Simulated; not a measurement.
Coupled-cluster diagnostics for the cluster Pd2O2⁻.

Geometry of the doublet (r2SCAN-D4/def2-TZVPD):

```xyz
4

Pd    0.887    1.319   -1.665
Pd   -0.885   -1.317    1.668
O     0.322    0.593    0.037
O    -0.324   -0.595   -0.040
```

In the def2 sets Pd takes a core potential; there is no spin–orbit coupling. Correlated methods freeze 2 core orbitals; core or outer-core shells of Pd are correlated, in sets that lack core-valence functions. The structure holds one bond between oxygen atoms, so isomers without such links may lie far lower. Another isomer (doublet) lies 1.03 eV lower at PBE0-D4/def2-TZVPD; other spin states weren't run for this one.

Q: Estimate the CCSD(T) correlation energy, the shares of MP2 and (T), T1 and the reference's ⟨S²⟩ for: charge -1, doublet, own geometry in def2-SVPD; and the rough time on 2 threads of Arm Neoverse V2 on a shared host.

A: 
| state | basis | correlation (eV) | MP2 share (%) | (T) share (%) | T1 | ⟨S²⟩ (pure) | wall time | remarks |
| --- | --- | --- | --- | --- | --- | --- | --- | --- |
| charge -1, doublet, own geometry | def2-SVPD | -30.390 | 94.4 | 4.2 | 0.096 | 2.68 (0.75) | 3.6 min | flagged by the program, large T1, spin-contaminated |
Customary marks for T1 are 0.02 (closed shells), 0.045 (open shells) and about 0.05 (3d metals). T1 exceeds 0.02 in 1 of 1 rows and 0.045 in 1; the higher it lies, the less the single-reference result can be trusted.
